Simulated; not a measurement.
Results of a calculation; reference values are marked as such.
Gd, 64 electrons, occupied as [Xe] 4f7 5d1 6s1 6p1 (not the ground configuration).

Level of theory: scalar-relativistic Kohn-Sham, r2SCAN, spin-polarised, spherical densities, finite nucleus; open shells are filled with parallel spins first (spin-orbit coupling, left out, can overturn this in heavy ions); meta-GGA in the generalised Kohn-Sham scheme; Fermi nuclear charge, rms radius 5.1569 fm (a radial shooting solver on a logarithmic mesh with Libxc functionals).

Energy parts (eV):
total: -306722.45
kinetic: 329327.93
electron-nucleus: -748140.10
Hartree: 118879.77
exchange-correlation: -6790.05

Orbitals (lengths in bohr, moments of r in powers of bohr; <r^-3> diverges for s and p1/2; r(90%) holds 90 % of the orbital's charge):
orbital	occ.	eigenvalue (eV)	<r>	r(90%)	<1/r>	<r^-3>
1s up	1	-50170.94	0.02191	0.0396	71.64	-
1s down	1	-50170.92	0.02191	0.0396	71.64	-
2s up	1	-8305.403	0.09326	0.144	16.63	-
2s down	1	-8305.368	0.09326	0.144	16.63	-
2p up	3	-7387.699	0.08238	0.134	15.52	11430
2p down	3	-7387.655	0.08237	0.134	15.52	11430
3s up	1	-1850.629	0.2441	0.358	6.112	-
3s down	1	-1847.281	0.2439	0.358	6.120	-
3p up	3	-1564.828	0.2429	0.363	5.739	2403
3p down	3	-1561.471	0.2425	0.363	5.747	2410
3d up	5	-1187.151	0.2214	0.345	5.436	322.6
3d down	5	-1184.521	0.2210	0.344	5.444	323.7
4s up	1	-380.1356	0.5533	0.794	2.565	-
4s down	1	-372.1157	0.5532	0.794	2.563	-
4p up	3	-285.4756	0.5854	0.850	2.359	532.0
4p down	3	-277.4267	0.5854	0.850	2.358	531.0
4d up	5	-154.0087	0.6363	0.955	2.080	60.09
4d down	5	-145.8923	0.6374	0.957	2.076	59.85
4f up	7	-11.9757	0.8492	1.44	1.537	8.192
4f down	0	-4.5318	0.9064	1.58	1.483	7.735
5s up	1	-53.6005	1.326	1.91	1.001	-
5s down	1	-49.4329	1.359	1.96	0.9697	-
5p up	3	-30.2431	1.545	2.26	0.8474	74.78
5p down	3	-27.0554	1.581	2.31	0.8211	68.21
5d up	1	-3.9442	2.707	4.43	0.4938	3.212
6s up	1	-5.5451	3.884	5.69	0.3219	-
6p up	1	-2.2798	5.056	7.48	0.2458	5.269

The highest occupied level is 6p up at -2.280 eV. The configuration is held as typed, so some empty levels lie below it. The spin density at the nucleus is 35.94 e/bohr^3 (1s 0.14, 2s -0.64, 3s -19.96, 4s 3.22, 5s 24.59, 6s 28.60). Spin moment in Bohr magnetons: 10. The density falls to 0.001 e/bohr^3 at r = 5.39 bohr. Summed over all electrons, <r^2> = 91.30 bohr^2, which gives a Langevin (diamagnetic) susceptibility term of -72.3 x 10^-6 cm^3/mol.

Cost: the run behind this took 0.25 s on one thread of Arm Neoverse V2. The host was shared, so the time is rough.
